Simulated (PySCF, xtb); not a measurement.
1-butanol (C4H10O), SMILES C(O)CCC. Other conformers were not sampled.

Harmonic wavenumbers (cm⁻¹) from GFN2-xTB (xtb) at its own minimum, in rising order: 94, 104, 187, 233, 292, 396, 420, 778, 838, 939, 949, 1030, 1078, 1105, 1128, 1162, 1217, 1221, 1270, 1281, 1287, 1357, 1384, 1416, 1493, 1495, 1500, 1503, 1506, 2848, 2882, 2963, 2979, 2989, 3000, 3035, 3036, 3041, 3566.

### Question
What does PBE-D3(BJ)/def2-SVP in PySCF give at its own minimum? (Estimate from the structure and the level; the computed values follow.)

### Answer
113, 116, 180, 252, 277, 390, 434, 733, 792, 888, 920, 1001, 1048, 1070, 1098, 1144, 1196, 1203, 1258, 1260, 1268, 1336, 1353, 1411, 1414, 1420, 1423, 1434, 1460, 2868, 2898, 2951, 2964, 2967, 2988, 3019, 3050, 3058, 3723. Paired by order, the mean absolute difference is 31 cm⁻¹ and the zero-point energies are 84.4 and 83.5 kcal/mol.
